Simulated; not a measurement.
A set of 12 reactions (group exchange), with CCSD(T)/CBS values in kJ/mol:

```json
{"reaction": "`FCO[SiH3]` + `C[Si](C)(O)O` → `C[Si](O)(O)[SiH3]` + `COCF`", "ΔE": "185.2"}
{"reaction": "`[CH3][AlH][GeH3]` + SiH₄ → `[SiH3][AlH][GeH3]` + CH₄", "ΔE": "-11.3"}
{"reaction": "`CCB(N)O` + `ClCCl` → `NB(O)Cl` + `CCCCl`", "ΔE": "-143.0"}
{"reaction": "`C[Se][BH][AlH2]` + `[NH2][GaH2]` → `[NH2][GaH][AlH2]` + `B[Se]C`", "ΔE": "-38.6"}
{"reaction": "`C[O][Sn]([Cl])([Cl])[SeH]` + `BN` → `NB[SeH]` + `C[O][SnH]([Cl])[Cl]`", "ΔE": "21.1"}
{"reaction": "`[GeH3][SiH2][GeH3]` + CH₃NH₂ → `NC[SiH2][GeH3]` + GeH₄", "ΔE": "37.1"}
{"reaction": "`N=C(Cl)[SeH]` + `O=CO[SiH3]` → `O=C([SeH])O[SiH3]` + `N=CCl`", "ΔE": "-11.5"}
{"reaction": "`B[SiH2]N=C` + `C#N` → `B[SiH2]C#N` + `C=N`", "ΔE": "-10.2"}
{"reaction": "`Cl[CH2][GeH3]` + `[ZnH2]` → `Cl[CH2][ZnH]` + GeH₄", "ΔE": "-5.3"}
{"reaction": "`O[SiH](F)[SiH2]I` + `C[SiH3]` → `C[SiH2][SiH](O)F` + `[SiH3]I`", "ΔE": "8.6"}
{"reaction": "`N[SiH](N)[GeH3]` + `CCO` → `OC[CH2][GeH3]` + `N[SiH2]N`", "ΔE": "25.7"}
{"reaction": "`Cl[CH2][GeH3]` + `O=CO` → `O=C(O)[CH2][GeH3]` + HCl", "ΔE": "-65.2"}
```

Calculated with an electronic-structure code (gas phase, PBE0-D4/def2-TZVP geometries, no zero-point term in ΔE). CCSD(T)/CBS is the MP2 limit (def2-TZVPP, def2-QZVPP) plus CCSD(T) − MP2 in def2-TZVPP, frozen cores. This one scheme is used for every species. DFT in def2-TZVPP. B3LYP here is the variant with VWN-RPA as its local correlation; programs differ in this. def2 core potentials past Kr. For Ga, Ge, I, Se, Sn outer-core shells are correlated without core-valence functions, which leaves a few kJ/mol of doubt a bond. Scalar relativity is left out up to krypton. Each species was taken in one conformer, which may not be the lowest.

Q: Give the mean, mean absolute and largest difference (level minus CCSD(T)/CBS, kJ/mol) for: r2SCAN-D4, PBE0-D4, ωB97X-V, ωB97M-V, PBE, r2SCAN, B3LYP, MP2/def2-TZVPP, CCSD/def2-TZVPP, CCSD(T)/def2-TZVPP, MP2/def2-QZVPP, SCS-MP2/def2-QZVPP, MP2/CBS(def2), CCSD/CBS(def2). (Best estimate.)

A: the program gave:
```tsv
level	mean	mean absolute	largest
r2SCAN-D4	-0.8	3.4	9.6
PBE0-D4	-1.6	4.7	-18.4
ωB97X-V	-1.3	2.6	-8.7
ωB97M-V	0.1	2.4	6.9
PBE	-1.8	7.6	-28.5
r2SCAN	-0.9	3.3	9.3
B3LYP	-0.5	3.9	-8.2
MP2/def2-TZVPP	0.3	3.7	10.6
CCSD/def2-TZVPP	-1.6	2.2	-8.0
CCSD(T)/def2-TZVPP	-1.3	1.9	-7.0
MP2/def2-QZVPP	1.1	3.5	12.8
SCS-MP2/def2-QZVPP	0.8	3.1	9.3
MP2/CBS(def2)	1.6	3.7	13.4
CCSD/CBS(def2)	-0.2	0.9	2.8
```

The largest T1 diagnostic in the set is 0.016, for `[ZnH2]` (customary mark 0.02).

CCSD(T)/CBS is a level of theory with its own doubt, and the functionals carry their triple-zeta basis error, so these figures describe this set and don't rank the functionals.

Wall times of runs on species here (2 to 13 atoms): PBE0-D4/def2-TZVPP single point (46 runs), 0.2 to 13 s each on 2 to 4 threads, plus one NVIDIA H100 GPU for 2 of the runs; B97M-V/def2-TZVPP single point (38 runs), 0.7 to 29 s each on 2 to 4 threads; wB97M-V/def2-TZVPP single point (46 runs), 0.8 to 41 s each on 2 to 4 threads, plus one NVIDIA H100 GPU for 2 of the runs; PBE0-D4/def2-TZVP relaxation (46 runs), 0.65 s to 1.7 min each on 2 to 4 threads, plus one NVIDIA H100 GPU for 2 of the runs; MP2/def2-QZVPP single point (30 runs), 4.9 to 69 s each on 2 to 4 threads, plus one NVIDIA H100 GPU for 2 of the runs; PBE0-D4/def2-TZVP vibrational analysis (38 runs), 1.5 s to 7.1 min each on 2 to 4 threads. They ran on various AMD EPYC, Arm Neoverse and Intel Xeon processors (where recorded). Some hosts and some GPUs were shared with other jobs. The program was a development build.
